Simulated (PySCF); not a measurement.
## Magnetic susceptibility: `CC1[N](C)[Cu]2(<-[CH2]=[CH2]->2)<-[N]=1C`, C6H13CuN2

Geometry:
```
atom   x (Å)   y (Å)   z (Å)
 Cu1  -0.625  -1.084  -0.048
  N2   1.076  -0.314   0.124
  C3   2.487  -0.524   0.312
  C4   0.519   0.876   0.023
  C5   1.242   2.187   0.089
  N6  -0.785   0.778  -0.153
  C7  -1.637   1.928  -0.285
  H8   3.076  -0.083  -0.501
  H9   2.671  -1.597   0.324
 H10   2.839  -0.104   1.262
 H11   1.176   2.689  -0.876
 H12   2.287   2.050   0.346
 H13   0.771   2.827   0.834
 H14  -2.641   1.585  -0.532
 H15  -1.292   2.600  -1.079
 H16  -1.688   2.503   0.648
 C17  -2.099  -2.239  -0.161
 C18  -0.907  -2.938   0.004
 H19  -2.773  -2.126   0.676
 H20  -2.571  -2.207  -1.132
 H21  -0.462  -3.442  -0.841
 H22  -0.664  -3.364   0.966
```

Computed with GIAO BP86/def2-SVP (def2-TZVP on Cu) magnetisability, rotational g tensor and spin-rotation constants, non-relativistic, gas phase (PySCF). Geometry: GFN2-xTB.

Q: What are the magnetisability and the molar susceptibility?

A: Isotropic -1562 × 10⁻³⁰ J/T², or -94.1 × 10⁻⁶ cm³/mol; principal values -1613, -1566, -1507 × 10⁻³⁰ J/T², anisotropy 92 × 10⁻³⁰ J/T² (root of half the summed squared differences of the principal values). The susceptibility is in cgs units.

Q: Split it along the inertial axes a, b, c into diamagnetic and paramagnetic parts about the centre of mass, with the quadrupole moment.

A: 
```csv
axis,χ (10⁻⁶ cm³/mol),diamagnetic (10⁻⁶ cm³/mol),paramagnetic (10⁻⁶ cm³/mol),summed x² of all electrons (Å²),quadrupole Θ (D Å)
a,-90.8,-767.1,676.4,279.9,+3.40
b,-97.1,-1277.7,1180.6,159.6,-0.23
c,-94.3,-1864.6,1770.3,21.2,-3.18
```
Anisotropies 2χaa − χbb − χcc = +9.9 and 2χbb − χaa − χcc = -9.2 × 10⁻⁶ cm³/mol. Θ is traceless in Buckingham's convention.

Q: And the rotational g tensor?

A: 
```
axis  rotational constant (GHz)        g  nuclear part  electronic part
   a                     2.0393  -0.0187        0.6293          -0.6480
   b                     1.0792  -0.0056        0.5929          -0.5985
   c                     0.7221  -0.0041        0.5964          -0.6005
```
Asymmetric top; isotopes 12C, 63Cu, 1H, 14N; no vibrational averaging.

Timing: the PySCF run behind this (22 atoms in its input) took 2.6 min of wall time on one thread of Intel Xeon at 2.7 GHz, with a peak memory of 1.4 GiB. The host was shared with other jobs, which can slow a run.
